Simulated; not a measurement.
## Molecular dynamics of C₂H₈ClNO₂Si

input.yaml

```yaml
crystal:
  periodic: [false, false, false]
  atoms:
    - { symbol: Si, position_ang: [0.086174, -0.125686, -0.222648] }
    - { symbol: Cl, position_ang: [-0.251052, 0.230456, 1.861933] }
    - { symbol: "N", position_ang: [1.709164, 0.033366, -0.740329] }
    - { symbol: H, position_ang: [2.389555, -0.654886, -0.373289] }
    - { symbol: H, position_ang: [2.127135, 0.979105, -0.69278] }
    - { symbol: O, position_ang: [-0.741014, 1.072637, -1.079198] }
    - { symbol: C, position_ang: [-2.117799, 1.283077, -0.673515] }
    - { symbol: H, position_ang: [-2.24227, 1.359319, 0.425544] }
    - { symbol: H, position_ang: [-2.449492, 2.237391, -1.121214] }
    - { symbol: H, position_ang: [-2.797426, 0.487302, -1.041969] }
    - { symbol: O, position_ang: [-0.290642, -1.744089, -0.528789] }
    - { symbol: C, position_ang: [-1.557932, -2.195605, 0.014663] }
    - { symbol: H, position_ang: [-1.706483, -1.903966, 1.074019] }
    - { symbol: H, position_ang: [-2.427871, -1.828382, -0.567916] }
    - { symbol: H, position_ang: [-1.563148, -3.299338, -0.039412] }
basis:
  gaussian: { orbitals: STO-3G }
hamiltonian:
  xc: pbe0
  dispersion: d4
md:
  timestep: 0.5
  n_steps: 150
  ensemble: nvt_langevin
  temperature: 1500.0
  initial_velocities: maxwell_boltzmann
  seed: 623597
  friction: 0.005
```

Launched with:

```bash
$ dft run input.yaml --threads 1 --pin off --max-ram 2048MiB --backend cpu --events-out ev --progress --plain --runs-dir out
```

It starts from a relaxed structure.

Output, in part (step lines, the closing report, with atoms numbered from 0):

```
md step     0: t =     0.00 fs  T =  1400.0 K  F+E_penalty+E_count = -27847.65885509 eV  E_kin = 2.714460 eV  (23 SCF iters)
[... lines left out ...]
Total energy: -27845.72176169 eV, -1023.3114002339 hartree
Atom 0 at     0.015440     0.020064    -0.131448 Å, force    -5.035713    -0.094276     1.426576 eV/Å
Atom 1 at    -0.102378     0.687520     2.016176 Å, force     0.185628    -0.534982    -1.782778 eV/Å
Atom 2 at     1.463288     0.075005    -0.873829 Å, force     5.223043    -2.039342     0.398925 eV/Å
Atom 3 at     2.239898    -0.534692    -0.437531 Å, force    -1.394712     0.911211    -0.853626 eV/Å
Atom 4 at     1.971758     0.859989    -1.322566 Å, force    -0.983714     0.205173     0.100109 eV/Å
Atom 5 at    -0.855102     1.117536    -1.099038 Å, force     2.027218     1.355659     1.498098 eV/Å
Atom 6 at    -1.999820     0.786725    -1.810051 Å, force     1.146029     0.138295    -4.900813 eV/Å
Atom 7 at    -2.835652     0.624837    -1.213699 Å, force    -2.810748    -0.782826     1.596693 eV/Å
Atom 8 at    -2.273140     1.562618    -2.620268 Å, force     0.484062    -0.051135     1.899861 eV/Å
Atom 9 at    -1.813126    -0.042469    -2.537090 Å, force    -0.413647    -0.738462     0.842570 eV/Å
Atom 10 at    -0.629275    -1.583332    -0.195817 Å, force     3.791849     1.464269    -2.809750 eV/Å
Atom 11 at    -1.754861    -2.051854     0.393829 Å, force    -2.743188    -0.944706     6.782819 eV/Å
Atom 12 at    -2.600665    -1.334745     0.512444 Å, force     0.247206     0.419587     0.017231 eV/Å
Atom 13 at    -2.303824    -2.925170    -0.038256 Å, force     1.311625    -0.077983    -0.667849 eV/Å
Atom 14 at    -1.495803    -2.383389     1.586195 Å, force    -1.034938     0.769517    -3.548065 eV/Å
Dipole moment:     0.170120    -0.192402    -0.564029 e Å
```

The steps, from the saved trajectory:

```csv
time (fs),T (K),potential energy less start (eV)
0,1400,0.000
2.5,948,1.020
5,876,1.411
7.5,677,1.779
10,1185,0.941
12.5,1065,1.225
15,1026,1.335
17.5,988,1.357
20,976,1.371
22.5,870,1.840
25,973,1.820
27.5,1191,1.517
30,1270,1.340
32.5,974,1.907
35,806,2.200
37.5,890,2.072
40,1207,1.738
42.5,1396,1.405
45,1241,1.716
47.5,1154,1.792
50,1097,1.900
52.5,1288,1.576
55,1154,2.019
57.5,1235,1.868
60,1190,1.827
62.5,1206,1.738
65,978,2.037
67.5,1157,1.659
70,1222,1.429
72.5,1247,1.310
75,951,1.937
```

The run went to its last step. The mean temperature of the second half is 21 % below the set value. A run of 0.075 ps of so small a system gives no equilibrium averages. Limits of this set-up: minimal basis.

The same pairs are bonded in the first frame and the last. Pairs count as bonded within 1.25 times the sum of covalent radii (0.12 Å more for H–H).

Last frame:

```xyz
15
Properties=species:S:1:pos:R:3
Si 0.015 0.020 -0.131
Cl -0.102 0.688 2.016
N 1.463 0.075 -0.874
H 2.240 -0.535 -0.438
H 1.972 0.860 -1.323
O -0.855 1.117 -1.099
C -2.000 0.787 -1.810
H -2.836 0.625 -1.214
H -2.273 1.563 -2.620
H -1.813 -0.043 -2.537
O -0.629 -1.583 -0.196
C -1.755 -2.052 0.394
H -2.601 -1.335 0.512
H -2.304 -2.925 -0.038
H -1.496 -2.383 1.586
```

Time of the run: 4.4 min on 1 thread of AMD EPYC 9R45 96-Core Processor (Zen 5), on a shared host, peak memory 0.16 GiB.
